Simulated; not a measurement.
Cost and result for the atomization energy of `CC(C)B(N)C(C)C` (24 atoms, 23 bonds).

Z-matrix (Å, degrees):
```
C
C 1 1.526
H 1 1.096 2 111.6
H 1 1.093 2 112.0 3 -120.5
H 1 1.095 2 111.3 3 118.8
B 2 1.591 1 114.0 3 63.5
C 2 1.533 1 110.1 3 -60.1
H 2 1.098 1 107.6 3 -176.7
N 6 1.397 2 119.5 1 -38.7
C 6 1.588 2 121.9 1 140.2
H 7 1.095 2 110.9 1 62.7
H 7 1.095 2 111.1 1 -56.7
H 7 1.092 2 112.2 1 -177.2
H 9 1.006 6 123.7 2 3.1
H 9 1.006 6 122.8 2 -177.5
C 10 1.532 6 108.6 2 -74.2
C 10 1.526 6 113.6 2 48.7
H 10 1.099 6 109.0 2 169.1
H 16 1.095 10 111.1 6 61.9
H 16 1.095 10 111.1 6 -178.8
H 16 1.093 10 111.9 6 -58.3
H 17 1.095 10 111.1 6 -178.3
H 17 1.093 10 112.0 6 61.4
H 17 1.094 10 111.2 6 -59.0
```

The species carries charge 0 and has multiplicity 1. The geometry is a stationary point of PBE0-D4/def2-TZVP. It is one conformer, not always the lowest. Program: an electronic-structure code. All runs use 4 threads of an AMD EPYC 7R13 on a shared host and a share of an NVIDIA H100 80 GB. Times are those of one run each, without the atoms' runs, and a repeat can differ threefold. Electronic energies, without spin–orbit coupling; frozen cores. CCSD(T)/CBS adds CCSD(T) − MP2 in def2-TZVPP to the MP2 limit, and its time is that of the two runs behind it. T1 = 0.010. B3LYP takes the VWN-RPA correlation (the form of Gaussian; ORCA's B3LYP/G). HSE06 is the plane-wave form, built on full-range PBE exchange.

CCSD(T)/CBS is a level of theory with its own doubt, some kJ/mol a heavy atom from the limit and from the frozen cores, so smaller differences don't rank the functionals.

| level | functions | wall time |
| --- | --- | --- |
| PBE-D4/def2-TZVPP (with forces) | 472 | 3.1 s |
| revPBE-D4/def2-TZVPP | 472 | 3.2 s |
| HSE06-D4/def2-TZVPP | 472 | 3.3 s |
| PBE0-D4/def2-TZVPP | 472 | 3.4 s |
| BHLYP-D4/def2-TZVPP | 472 | 3.8 s |
| CCSD(T)/def2-SVP | 192 | 4 s |
| B97M-V/def2-TZVPP | 472 | 4.1 s |
| B3LYP-D4/def2-TZVPP (with forces) | 472 | 4.3 s |
| BLYP-D4/def2-TZVPP | 472 | 6.5 s |
| B2PLYP/def2-TZVPP | 472 | 6.5 s |
| MP2/def2-QZVPP | 936 | 7.5 s |
| CCSD(T)/def2-TZVPP | 472 | 26 s |
| CCSD(T)/CBS(def2) | – | 33 s |

What atomization energy does each give, and how far from CCSD(T)/CBS? (Estimate.)

Computed: 
```tsv
level	atomization (kJ/mol)	difference from CCSD(T)/CBS	per bond
PBE-D4/def2-TZVPP (with forces)	9728.9	185.2	8.0
revPBE-D4/def2-TZVPP	9531.7	-12.0	-0.5
HSE06-D4/def2-TZVPP	9629.5	85.8	3.7
PBE0-D4/def2-TZVPP	9624.4	80.7	3.5
BHLYP-D4/def2-TZVPP	9376.6	-167.1	-7.3
CCSD(T)/def2-SVP	9185.4	-358.3	-15.6
B97M-V/def2-TZVPP	9576.8	33.1	1.4
B3LYP-D4/def2-TZVPP (with forces)	9580.4	36.7	1.6
BLYP-D4/def2-TZVPP	9525.0	-18.7	-0.8
B2PLYP/def2-TZVPP	9469.7	-74.0	-3.2
MP2/def2-QZVPP	9553.3	9.6	0.4
CCSD(T)/def2-TZVPP	9343.8	-199.9	-8.7
CCSD(T)/CBS(def2)	9543.7	0.0	0.0
```

Leaving LDA and LC-ωPBE aside and taking each functional with its dispersion term where it has one, the values spread over 352.3 kJ/mol, from BHLYP-D4 to PBE-D4. LDA lies +1140.9 kJ/mol from PBE without D4, its usual overbinding. The D4 term adds +85.9 kJ/mol with B3LYP and +46.9 kJ/mol with PBE0; it sums over pairs of atoms, weighted by their polarisabilities, and B3LYP, whose exchange is more repulsive, gets the larger term. At CCSD(T), def2-SVP lies −358.3 kJ/mol from the extrapolated value and def2-TZVPP −200.0 kJ/mol: correlation converges slowly with the basis, and small sets miss more of it in the bonded molecule than in its fragments.
